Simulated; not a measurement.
Values are calculated unless marked as measured or tabulated.
The cobalt ion Co2+, configuration [Ar] 3d7.

Code: a radial shooting solver on a logarithmic mesh with Libxc functionals. Model: Dirac Kohn-Sham, PBE, spin-unpolarised, spherical densities, point nucleus; open shells fill j = l - 1/2 first.

Energy parts (Ry):
| part | energy |
|---|---|
| total | -2784.47788 |
| kinetic | 2826.37871 |
| electron-nucleus | -6642.13851 |
| Hartree | 1149.20343 |
| exchange-correlation | -117.92150 |

Orbitals (lengths in bohr, moments of r in powers of bohr; r(max) is where P^2 peaks):
| orbital | occ. | eigenvalue (Ry) | r(max) |
|---|---|---|---|
| 1s1/2 | 2 | -559.3656 | 0.03678 |
| 2s1/2 | 2 | -67.43041 | 0.2132 |
| 2p1/2 | 2 | -58.67852 | 0.1702 |
| 2p3/2 | 4 | -57.58876 | 0.1728 |
| 3s1/2 | 2 | -8.92425 | 0.6692 |
| 3p1/2 | 2 | -6.31517 | 0.6742 |
| 3p3/2 | 4 | -6.17943 | 0.6817 |
| 3d3/2 | 4 | -1.99584 | 0.6674 |
| 3d5/2 | 3 | -1.98130 | 0.6701 |
| 4s1/2 | 0 | -1.53811 | 2.098 |
| 4p1/2 | 0 | -1.08465 | 2.488 |
| 4p3/2 | 0 | -1.07469 | 2.512 |

The highest occupied level is 3d5/2 at -26.957 eV. For comparison, the ionisation energy in NIST's Atomic Spectra Database is 33.5 eV (semi-empirical). In exact Kohn-Sham theory the highest level is minus the ionisation energy, but local and semilocal functionals leave it too shallow, through self-interaction and a potential that decays too fast; potentials with the right tail come closer. The density falls to 0.001 e/bohr^3 at r = 3.02 bohr. Summed over all electrons, <r^2> = 16.15 bohr^2, which gives a Langevin (diamagnetic) susceptibility term of -12.8 x 10^-6 cm^3/mol.

Beside tabulated values, note that spin-unpolarised runs miss the spin-polarisation part of the exchange energy of open shells.

Time and hardware: the calculation behind this needed 0.13 s of wall time on one thread (processor not recorded).
